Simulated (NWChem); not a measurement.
|  | SMILES | formula | geometry optimised at |
|---|---|---|---|
| A | [F][Pb][Cl] | PbClF, singlet | PBE0/def2-SVP |
| B | [NH]=[W](=[O])([F])[Cl] | WNHOClF | PBE0/def2-SVP |
| C | [NH2][Pb][Cl] | PbNH2Cl, singlet | PBE0/def2-SVP |
| D | [GeH3][O][SiH3] | GeSiH6O | PBE-D3(BJ)/def2-SVP |

Problem. Rank by dipole moment, lowest first, as NWChem gives it at LDA (Slater exchange, VWN5)/def2-SVP; def2 core potentials past Kr. Flexible species stand in one conformer each, which need not be the lowest.

Solution. D (1.23 D), B (1.56 D), C (3.58 D), A (4.00 D)
